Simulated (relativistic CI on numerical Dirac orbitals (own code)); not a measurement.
Electric-dipole transitions in No⁶¹⁺

Calculated at this level of theory: Dirac-Coulomb-Breit CI, orbitals from a KLI potential per configuration, QED by a radiative potential, unscaled Slater integrals (own radial code, finite nucleus).

Configurations in the expansion (outside the closed core [Ar] 3d10): 4s2 4p6 4d5, 4s2 4p6 4d4 4f, 4s2 4p5 4d6, 4s 4p6 4d5 4f, 4p6 4d7, 4p5 4d8, 4s2 4p6 4d3 5s2, 4s2 4p6 4d2 4f 5s2, 4s 4p6 4d3 4f 5s2. Double excitations out of closed p, d and f shells are left out; levels of such configurations are missing from the list, as are those of other unlisted configurations, and high levels can miss mixing partners.

```tsv
λ vac (nm)	Lower	Upper	A (s⁻¹)	E lower (Ry)	E upper (Ry)
2.6344	4s2 4p6 4d5 2D_5/2 [1]	4s2 4p6 4d4 4f 2D°_5/2 [95]	1.07e+13	0.0000	34.5914
2.6362	4s2 4p6 4d5 2D_5/2 [1]	4s2 4p5 4d6 2F°_7/2 [94]	5.41e+11	0.0000	34.5678
2.6437	4s2 4p6 4d5 2D_5/2 [1]	4s2 4p6 4d4 4f 2P°_3/2 [93]	8.65e+12	0.0000	34.4688
2.6742	4s2 4p6 4d5 2D_5/2 [1]	4s2 4p6 4d4 4f 2F°_7/2 [89]	7.78e+12	0.0000	34.0767
2.8587	4s2 4p6 4d5 6S_5/2 [2]	4s2 4p6 4d4 4f 4D°_7/2 [162]	1.39e+12	6.5086	38.3852
2.8955	4s2 4p6 4d5 2H_11/2 [5]	4s2 4p6 4d4 4f 2G°_9/2 [165]	1.11e+12	7.1442	38.6163
2.9083	4s2 4p6 4d5 4G_7/2 [3]	4s2 4p6 4d4 4f 4D°_7/2 [162]	6.25e+11	7.0516	38.3852
2.9199	4s2 4p6 4d5 2G_9/2 [6]	4s2 4p6 4d4 4f 2G°_9/2 [165]	5.86e+11	7.4075	38.6163
3.1400	4s2 4p6 4d5 2G_9/2 [6]	4s2 4p5 4d6 4F°_7/2 [127]	6.83e+11	7.4075	36.4291
3.1453	4s2 4p6 4d5 2H_11/2 [5]	4s2 4p5 4d6 2G°_9/2 [124]	8.31e+11	7.1442	36.1169
3.1842	4s2 4p6 4d5 2F_7/2 [8]	4s2 4p5 4d6 2G°_7/2 [126]	5.81e+11	7.7917	36.4105
3.1907	4s2 4p6 4d5 2H_11/2 [5]	4s2 4p5 4d6 2H°_11/2 [115]	4.56e+11	7.1442	35.7045
3.1937	4s2 4p6 4d5 2G_9/2 [6]	4s2 4p5 4d6 2G°_9/2 [120]	6.35e+11	7.4075	35.9406
3.2042	4s2 4p6 4d5 4G_7/2 [3]	4s2 4p5 4d6 4G°_7/2 [111]	6.41e+11	7.0516	35.4912
3.2050	4s2 4p6 4d5 2D_5/2 [1]	4s2 4p5 4d6 2D°_5/2 [45]	5.54e+11	0.0000	28.4329
3.2051	4s2 4p6 4d5 6S_5/2 [2]	4s2 4p5 4d6 2F°_5/2 [104]	6.18e+11	6.5086	34.9404
3.2477	4s2 4p6 4d5 6S_5/2 [2]	4s2 4p5 4d6 2F°_7/2 [94]	6.20e+11	6.5086	34.5678
3.2821	4s2 4p6 4d5 2H_11/2 [5]	4s2 4p5 4d6 2I°_13/2 [102]	4.44e+11	7.1442	34.9092
3.2891	4s2 4p6 4d5 4G_7/2 [3]	4s2 4p5 4d6 2G°_9/2 [99]	6.96e+11	7.0516	34.7577
3.2926	4s2 4p6 4d5 2G_9/2 [6]	4s2 4p5 4d6 4G°_11/2 [107]	6.42e+11	7.4075	35.0838
```

Terms are leading LS components. Brackets give the number of a level in order of energy, since labels repeat. The list gives strong lines, with weight on those to low levels, without lines whose two gauges differ by over a factor of 2.5, among the lowest 200 of 1946 levels, so that lines to higher ones, which can be the strongest, are missing. Levels whose partners in the same complex of configurations lie outside the list can be far off, and so can their lines. Rates are taken at the computed energies, electric ones in the length gauge.

At this charge energies of transitions that change n are usually good to better than 1 %, and those within a shell (Δn = 0) to a few per cent.

LS names give the leading component of a level, which can be under half, so a name can repeat, a term be missing and a line seem to break the LS rules.

Run time: the calculation behind this needed 1.6 s (wall time) on one thread of AMD EPYC 7R43 (Zen 3). The host was shared with other jobs, which can slow a run.
